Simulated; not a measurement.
Reactions of CH$_{5}$BO$_{3}$, SMILES `OCB(O)O`.

Gas-phase electronic energies from the program, PBE0-D4/def2-TZVP geometries. CCSD(T)/CBS is the MP2 limit (def2-TZVPP, def2-QZVPP) plus CCSD(T) − MP2 in def2-TZVPP, frozen cores. This one scheme is used for every species. Functionals use def2-TZVPP. B3LYP here is the variant with VWN-RPA as its local correlation; programs differ in this. Elements past krypton have def2 core potentials. For Ge, Se, Te outer-core shells are correlated without core-valence functions, which leaves a few kJ/mol of doubt a bond. Scalar relativity is left out up to krypton. Each species was taken in one conformer, which may not be the lowest.

```tsv
reaction	r2SCAN-D4 (kJ/mol)	B3LYP-D4 (kJ/mol)
`OCB(O)O` + `NBN` → `NB(N)CO` + `OBO`	17	16
`OCB(O)O` + `FC(F)(F)[SeH]` → `OB(O)[Se]C(F)(F)F` + CH₃OH	-46	-44
`OCB(O)O` + `[NH2][GeH3]` → `[NH2][GeH2][B](O)O` + CH₃OH	28	27
`OCB(O)O` + H₂Te → `OB(O)[TeH]` + CH₃OH	-19	-16
`OCB(O)O` + `CCCCCCC` → `CB(O)O` + `CCCCCCCO`	6	8
`OCB(O)O` + H₂ → `OBO` + CH₃OH	-4	-10
```

Question: Give the CCSD(T)/CBS values in the same order. (Estimate.)

Answer: the program gave: 16, -44, 26, -20, 6, -8 kJ/mol.

Largest T1 diagnostic: 0.013, for `OBO`.

Wall-clock times of runs on species here: PBE0-D4/def2-TZVP vibrational analysis (10 runs), 0.15 s to 3.3 min each. They ran on 2 to 4 threads of Arm Neoverse V2 (where recorded). Some shared hosts; development build.
